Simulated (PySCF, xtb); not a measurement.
In(Cp) (C₅H₅In), SMILES [In+].c1cc[cH-]c1 (of its parts, which are bonded in the computed structure), neutral, multiplicity 1.

GFN2-xTB run with xtb 6.7.1 at its own geometry gives an orbital gap of 5.03 eV and a dipole moment of 3.53 D.

Geometry: B3LYP-D3(BJ)/def2-SVP. The isomer is the one that the SMILES or the coordinates give; other isomers of the formula were not compared. The def2 effective core potentials stand for the cores of In; spin–orbit coupling is left out.

### Question
What does PySCF with r2SCAN/def2-TZVP give? (Estimate from the structure and the level; the computed values follow.)

### Answer
gap 4.32 eV (levels -5.58 and -1.25 eV), dipole 1.64 D.
